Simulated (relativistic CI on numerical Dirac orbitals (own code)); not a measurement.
Computed by Dirac-Coulomb-Breit CI, KLI orbitals optimised for each configuration, QED by a radiative potential, unscaled Slater integrals (own radial code, finite nucleus).

The strongest absorption lines from the ground level of an ion, among the configurations computed and to levels below about 27600 eV (vacuum wavelength in nm, gf): 0.04505 (0.034), 0.04546 (0.025), 0.04961 (0.078), 0.05061 (0.063), 0.06346 (0.25), 0.06756 (0.27), 0.29209 (0.39), 4.4295 (0.01).

Task: Which ion is it?
A. Ir⁷⁴⁺
B. Pa⁸⁸⁺
C. Pa⁸⁶⁺
D. Db¹⁰²⁺

Result: B. Pa⁸⁸⁺ has 3 electrons and the ground level 2s 2S_1/2; the strongest line goes to 2p 2P°_3/2. The pattern of lines fixes the number of electrons, and along that sequence the line energies rise steadily with the charge (about as its square where n changes within one kind of shell, about linearly where n is kept but much faster in heavy ions where fine structure, which grows about as Z⁴, sets the gap, and irregularly where shells cross), which fixes Z. Configurations outside the model, such as inner-shell arrays, can give stronger lines. At this charge energies of transitions that change n are usually good to better than 1 %, and those within a shell (Δn = 0) to a few per cent.

Timing: the run behind this took 0.65 s of wall time on one thread (processor not recorded).
